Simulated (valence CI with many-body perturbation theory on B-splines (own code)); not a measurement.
Rg VIII: E2, M1 decay

Level of theory: configuration interaction combined with many-body perturbation theory (CI+MBPT): four valence electrons over a frozen Dirac-Fock core [Rn] 5f14, radial functions for each j: 9 s, 9 p, 10 d, 8 f, 5 g, 3 h, 1 i, with the one-electron correlation potential Σ1 (screened to all orders), the two-electron term Σ2, the three-electron term Σ3, Breit, model QED; selected single and double excitations, second order for the rest, scaled by the run's own slope (own B-spline code, finite nucleus).

No measured spectrum was set against this ion. As an estimate, terms of the open shell hold to 2 to 4 % of their energy, and close levels can change places; different configurations can be misplaced against each other by 1,000 to 8,000 cm⁻¹. Core correlation moves these levels by up to 15000 cm⁻¹, and in measured spectra 5 to 20 % of such shifts remained as error; rates that hang on mixing are uncertain with them. The start configuration was taken from a lighter ion of the sequence.

Lines 51 to 100 of 119 in falling wavelength, among levels below 186730 cm⁻¹, chosen from the decays that carry over 1 % of a level's rate. Wavelengths and rates use the calculated energies, so an error of 2000 cm⁻¹ moves a line at 3001 Å by 6 % and its rate by three times that or more. Electric multipoles are in the length gauge, E1 and E2 with the static RPA response of the core. Weak lines are less certain than strong ones. Lines between different terms over intervals too small for the method are left out, as are lines whose strength nearly cancels.

Levels are named by their leading jj configuration (3d3/2^4 stands for four electrons in 3d with j = 3/2), which in mixed levels can hold well under half, so a name can repeat and another be missing. Letters in brackets count levels of one name in rising energy.

| λ vac (Å) | Upper | Lower | Type | A (s⁻¹) | Branch % |
| --- | --- | --- | --- | --- | --- |
| 3001 | (6d3/2^2 6d5/2^2) J=3 [b] | (6d3/2^3 6d5/2) J=3 | M1 | 4.78e+01 | 13.6 |
| 2994 | (6d3/2 6d5/2^3) J=5 | (6d3/2^2 6d5/2^2) J=5 | M1 | 1.76e+02 | 28.3 |
| 2983 | (6d3/2 6d5/2^3) J=2 [a] | (6d3/2^2 6d5/2^2) J=2 [b] | M1 | 2.38e+02 | 20.3 |
| 2941 | (6d3/2^2 6d5/2^2) J=4 [b] | (6d3/2^3 6d5/2) J=3 | M1 | 8.85e+01 | 79.5 |
| 2922 | (6d3/2 6d5/2^3) J=4 [a] | (6d3/2^2 6d5/2^2) J=3 [a] | M1 | 2.76e+02 | 27.7 |
| 2907 | (6d3/2 6d5/2^3) J=3 [b] | (6d3/2^2 6d5/2^2) J=4 [b] | M1 | 1.02e+02 | 12.7 |
| 2886 | (6d3/2^2 6d5/2^2) J=2 [a] | (6d3/2^3 6d5/2) J=1 | M1 | 6.55e+02 | 80.4 |
| 2872 | (6d3/2^3 6d5/2) J=2 | (6d3/2^4) J=0 | E2 | 1.63e+00 | 4.9 |
| 2850 | (6d3/2 6d5/2^3) J=3 [b] | (6d3/2^2 6d5/2^2) J=3 [b] | M1 | 2.79e+02 | 34.5 |
| 2843 | (6d3/2 6d5/2^3) J=1 [b] | (6d3/2^2 6d5/2^2) J=2 [c] | M1 | 2.55e+02 | 23.2 |
| 2827 | (6d3/2^3 7s) J=1 | (6d3/2^2 6d5/2^2) J=2 [a] | M1 | 6.59e+01 | 9.3 |
| 2823 | (6d3/2 6d5/2^3) J=3 [a] | (6d3/2^2 6d5/2^2) J=2 [a] | M1 | 7.39e+02 | 54.3 |
| 2817 | (6d3/2 6d5/2^3) J=6 | (6d3/2^2 6d5/2^2) J=5 | M1 | 3.28e+02 | 55.8 |
| 2811 | (6d3/2 6d5/2^3) J=4 [a] | (6d3/2^2 6d5/2^2) J=4 [a] | M1 | 6.53e+02 | 65.3 |
| 2791 | (6d3/2 6d5/2^3) J=0 | (6d3/2^2 6d5/2^2) J=1 | M1 | 4.87e+02 | 55.2 |
| 2791 | (6d3/2 6d5/2^3) J=3 [b] | (6d3/2^2 6d5/2^2) J=2 [b] | M1 | 1.57e+02 | 19.5 |
| 2780 | (6d3/2^2 6d5/2^2) J=3 [b] | (6d3/2^3 6d5/2) J=4 | M1 | 2.77e+02 | 78.7 |
| 2780 | (6d3/2^2 6d5/2^2) J=3 [b] | (6d3/2^3 6d5/2) J=4 | E2 | 3.66e+00 | 1.0 |
| 2728 | (6d3/2^2 6d5/2^2) J=4 [b] | (6d3/2^3 6d5/2) J=4 | M1 | 4.23e+00 | 3.8 |
| 2727 | (6d3/2 6d5/2^3) J=3 [c] | (6d3/2^2 6d5/2^2) J=2 [c] | M1 | 2.18e+02 | 27.8 |
| 2725 | (6d3/2^2 6d5/2^2) J=2 [b] | (6d3/2^3 6d5/2) J=2 | M1 | 5.75e+01 | 38.6 |
| 2697 | (6d3/2^3 7s) J=1 | (6d3/2^2 6d5/2^2) J=0 [a] | M1 | 1.23e+02 | 17.3 |
| 2671 | (6d3/2^2 6d5/2^2) J=3 [b] | (6d3/2^3 6d5/2) J=2 | M1 | 1.72e+01 | 4.9 |
| 2564 | (6d3/2 6d5/2^3) J=2 [a] | (6d3/2^2 6d5/2^2) J=1 | M1 | 1.89e+02 | 16.2 |
| 2534 | (6d3/2 6d5/2^3) J=5 | (6d3/2^2 6d5/2^2) J=4 [a] | M1 | 9.84e+01 | 15.8 |
| 2473 | (6d3/2 6d5/2^3) J=1 [a] | (6d3/2^2 6d5/2^2) J=2 [a] | M1 | 5.43e+02 | 35.9 |
| 2373 | (6d3/2 6d5/2^3) J=1 [a] | (6d3/2^2 6d5/2^2) J=0 [a] | M1 | 4.96e+02 | 32.8 |
| 2306 | (6d3/2^2 6d5/2^2) J=2 [c] | (6d3/2^3 6d5/2) J=3 | M1 | 6.00e+02 | 68.4 |
| 2285 | (6d3/2 6d5/2^3) J=2 [a] | (6d3/2^2 6d5/2^2) J=3 [a] | M1 | 3.18e+02 | 27.2 |
| 2175 | (6d3/2 6d5/2^3) J=1 [b] | (6d3/2^2 6d5/2^2) J=2 [b] | M1 | 1.35e+01 | 1.2 |
| 2170 | (6d3/2 6d5/2^3) J=3 [b] | (6d3/2^2 6d5/2^2) J=3 [a] | M1 | 7.86e+01 | 9.7 |
| 2156 | (6d3/2 6d5/2^3) J=2 [a] | (6d3/2^2 6d5/2^2) J=2 [a] | M1 | 2.21e+01 | 1.9 |
| 2116 | (6d3/2^2 6d5/2^2) J=4 [c] | (6d3/2^3 6d5/2) J=3 | M1 | 2.10e+02 | 45.4 |
| 2109 | (6d3/2 6d5/2^3) J=3 [b] | (6d3/2^2 6d5/2^2) J=4 [a] | M1 | 1.15e+02 | 14.2 |
| 2106 | (6d3/2^2 6d5/2^2) J=2 [c] | (6d3/2^3 6d5/2) J=2 | M1 | 2.08e+02 | 23.7 |
| 2105 | (6d3/2^2 6d5/2^2) J=2 [b] | (6d3/2^3 6d5/2) J=1 | M1 | 6.14e+01 | 41.2 |
| 2054 | (6d3/2 6d5/2^3) J=3 [b] | (6d3/2^2 6d5/2^2) J=2 [a] | M1 | 2.09e+01 | 2.6 |
| 1943 | (6d3/2 6d5/2^3) J=1 [b] | (6d3/2^2 6d5/2^2) J=1 | M1 | 1.04e+02 | 9.5 |
| 1816 | (6d3/2^3 7s) J=1 | (6d3/2^3 6d5/2) J=3 | E2 | 3.07e+01 | 4.3 |
| 1804 | (6d3/2^2 6d5/2^2) J=2 [d] | (6d3/2^3 6d5/2) J=3 | M1 | 1.29e+01 | 3.9 |
| 1768 | (6d3/2 6d5/2^3) J=4 [a] | (6d3/2^3 6d5/2) J=3 | M1 | 1.18e+01 | 1.2 |
| 1732 | (6d3/2 6d5/2^3) J=3 [c] | (6d3/2^2 6d5/2^2) J=3 [a] | M1 | 9.46e+01 | 12.1 |
| 1722 | (6d3/2^2 6d5/2^2) J=2 [d] | (6d3/2^3 6d5/2) J=4 | E2 | 4.56e+01 | 13.6 |
| 1699 | (6d3/2 6d5/2^3) J=1 [b] | (6d3/2^2 6d5/2^2) J=2 [a] | M1 | 2.53e+02 | 23.0 |
| 1689 | (6d3/2^3 7s) J=1 | (6d3/2^3 6d5/2) J=2 | E2 | 8.11e+01 | 11.4 |
| 1689 | (6d3/2^3 7s) J=1 | (6d3/2^3 6d5/2) J=2 | M1 | 6.44e+01 | 9.0 |
| 1688 | (6d3/2 6d5/2^3) J=3 [a] | (6d3/2^3 6d5/2) J=2 | M1 | 5.85e+01 | 4.3 |
| 1680 | (6d3/2^2 6d5/2^2) J=2 [d] | (6d3/2^3 6d5/2) J=2 | M1 | 3.08e+01 | 9.2 |
| 1663 | (6d3/2 6d5/2^3) J=1 [a] | (6d3/2^3 6d5/2) J=3 | E2 | 2.40e+01 | 1.6 |
| 1652 | (6d3/2 6d5/2^3) J=1 [b] | (6d3/2^2 6d5/2^2) J=0 [a] | M1 | 8.93e+01 | 8.1 |

Timing: the run behind this needed 5.4 min (wall time) on one thread of Intel Xeon at 2.3 GHz. The host was shared with other jobs.
